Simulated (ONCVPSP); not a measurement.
Configuration tests for Zr (ONCV)

| Property | Result |
| --- | --- |
| Element | Zr (Z = 40) |
| Generator | ONCVPSP 4.0.1 |
| Type | optimised norm-conserving Vanderbilt (ONCV) |
| Functional | PBE |
| Relativity | fully relativistic |
| Frozen core | [Ar] 3d10 |
| Valence charge | 12 |
| Reference configuration | 4s2 4p6 4d2 5s1 5p1 |
| Partial waves | 4s+5s: rc 2.35 bohr, ncon 3, nbas 8, qcut 4 1/bohr, 2 projectors; 4p+5p: rc 2.15 bohr, ncon 5, nbas 9, qcut 6 1/bohr, 3 projectors, debl 2.7 Ha; 4d: rc 2.10 bohr, ncon 4, nbas 8, qcut 4.3 1/bohr, 2 projectors, debl 2.8 Ha; f scattering state at 0.17 Ha: rc 1.85 bohr, ncon 4, nbas 7, qcut 5.4 1/bohr, 3 projectors, debl 2.7 Ha |
| Local potential | polynomial inside 1.30 bohr (lpopt 2, dvloc0 1 Ha) |
| Core correction | Teter function, fcfact 5.5, rcfact 1.2 |

Open shells are filled in proportion to 2j + 1.

Energies are relative to the spin-unpolarised reference configuration 4s2 4p6 4d2 5s1 5p1; without spin polarisation the order of configurations can differ from experiment. Not all tests gave a result: 1 of 4 tests not solved or not reliable.

```
valence configuration  charge  ΔE all-electron (eV)  error AE − PS (meV)
  4s2 4p6 4d2 5s2 5p0       0                -3.039                 -1.2
  4s2 4p6 4d2 5s1 5p0      +1                 4.098                 +0.1
  4s2 4p6 4d2 5s0 5p0      +2                17.038                 -1.0
```

Levels in the configuration 4s2 4p6 4d2 5s2 5p0:

| level | all-electron (eV) | pseudo (eV) |
| --- | --- | --- |
| 4s j=1/2 | -54.480 | -54.441 |
| 4p j=3/2 | -31.885 | -31.877 |
| 4p j=1/2 | -33.658 | -33.648 |
| 4d j=5/2 | -3.548 | -3.554 |
| 4d j=3/2 | -3.677 | -3.682 |
| 5s j=1/2 | -4.439 | -4.437 |

Cost: the ONCVPSP run behind this took 11 s on one thread (processor not recorded).
